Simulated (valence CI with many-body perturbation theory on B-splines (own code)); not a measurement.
**Rf XC: key properties**

Method: configuration interaction combined with many-body perturbation theory (CI+MBPT): five valence electrons over a frozen Dirac-Fock core [Ne], radial functions for each j: 9 s, 9 p, 8 d, 6 f, 3 g, 1 h, with the one-electron correlation potential Σ1 (screened to all orders), the two-electron term Σ2, the three-electron term Σ3, Breit, model QED; selected single and double excitations, second order for the rest (own B-spline code, finite nucleus).

No measured spectrum was set against this ion. As an estimate, large intervals hold to a few tenths of a per cent, small ones and those within an open d or f shell to about a per cent. Among the levels kept, up to 620 cm⁻¹ of a level comes from second order outside the variational space, and about a tenth of that is noise between levels of different J, which matters for small intervals.

Levels are named by their leading jj configuration (3d3/2^4 stands for four electrons in 3d with j = 3/2), which in mixed levels can hold well under half, so a name can repeat and another be missing.

Rates and lifetimes use the calculated energies. Strong lines usually hold to 10 to 20 %, long lifetimes can be off by a factor of two.

Task: What is the ground level?

Result: (3s^2 3p1/2^2 3p3/2) J=3/2, composition 50 % 3s2.3p3 2P° + 28 % 3s2.3p3 2D° + 23 % 3s2.3p3 4S°, g = 1.310.

Task: Where does the other parity begin?

Result: At (3s^2 3p1/2^2 3d3/2) J=3/2, 26.35 Ry.

Task: What are the static dipole polarisabilities of the lowest levels?

Result: (3s^2 3p1/2^2 3p3/2) J=3/2 0.000411 (tensor 2.3e-05) bohr³, of which the core gives 8.89e-06.

Task: Name the longest-lived excited levels whose lifetime is computed, and their main decay.

Result: (3s^2 3p1/2 3p3/2 3d5/2) J=9/2 at 198.94 Ry lives 262 ps, mostly by E2 to (3s^2 3p1/2^2 3d5/2) J=5/2; (3s^2 3p1/2 3p3/2 3d3/2) J=7/2 at 170.26 Ry lives 95.5 ps, mostly by E1 to (3s^2 3p1/2 3p3/2^2) J=5/2.

Task: Among levels below 235.50 Ry, which E1 lines absorb most strongly from the ground level?

Result: to (3s^2 3p1/2 3p3/2 3d3/2) J=3/2 at 0.5163 nm, f = 0.702; to (3s^2 3p1/2 3p3/2 3d3/2) J=5/2 at 0.5232 nm, f = 0.475; to (3s^2 3p1/2 3p3/2 3d3/2) J=1/2 at 0.5180 nm, f = 0.234.

Timing: the run behind this took 2.8 min of wall time on one thread of AMD EPYC 9R14 (Zen 4). The host was shared, so the time is rough.
